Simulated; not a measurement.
`FB([SiH3])C[SiH3]` + `[NH2][Nb](=[O])([OH])[OH]` → `NB([SiH3])C[SiH3]` + `[O]=[Nb]([OH])([OH])[F]`  (redistribution)

Program: an electronic-structure code. Geometries: PBE0-D4/def2-TZVP. ΔE: electronic, gas phase. CCSD(T)/CBS adds triple-zeta CCSD(T) − MP2 to the extrapolated MP2 energy (def2 sets, frozen cores). Functionals use def2-TZVPP. B3LYP here is the variant with VWN-RPA as its local correlation; programs differ in this. Elements past krypton have def2 core potentials. For Nb outer-core shells are correlated without core-valence functions, which leaves a few kJ/mol of doubt a bond. Each species was taken in one conformer, which may not be the lowest.

```csv
level,ΔE (kJ/mol),difference from CCSD(T)/CBS
PBE0-D4,-107.3,-8.9
ωB97X-V,-106.7,-8.3
PBE,-107.9,-9.5
r2SCAN,-107.3,-8.9
PBE0,-106.1,-7.7
B3LYP,-101.9,-3.5
SCS-MP2/def2-TZVPP,-100.9,-2.5
HF/CBS(def2),-93.3,5.1
MP2/CBS(def2),-100.1,-1.7
CCSD/CBS(def2),-97.0,1.4
CCSD(T)/CBS,-98.4,0
```

Largest T1 diagnostic among the species: 0.022, so the coupled-cluster value is less sure than usual.

In def2-TZVPP, CCSD(T) changes the Hartree–Fock value by −6.5 kJ/mol (the triples alone add −1.4 kJ/mol) and MP2 changes it by −8.3 kJ/mol.

CCSD(T)/CBS has its own doubt, a few kJ/mol and more with outer-core shells, so smaller differences from it don't rank the levels.

Wall times of runs on species here (7 to 15 atoms): PBE0-D4/def2-TZVPP single point (4 runs), 1.8 to 9 s each on 2 to 4 threads; CCSD(T)/def2-TZVPP single point (4 runs), 12 s to 4.4 min each on 2 to 4 threads, plus one NVIDIA H100 GPU for one of the runs. They ran on AMD EPYC 9R45 or Arm Neoverse V1 (where recorded). Some hosts and some GPUs were shared, so the times are rough. The program was a development build.
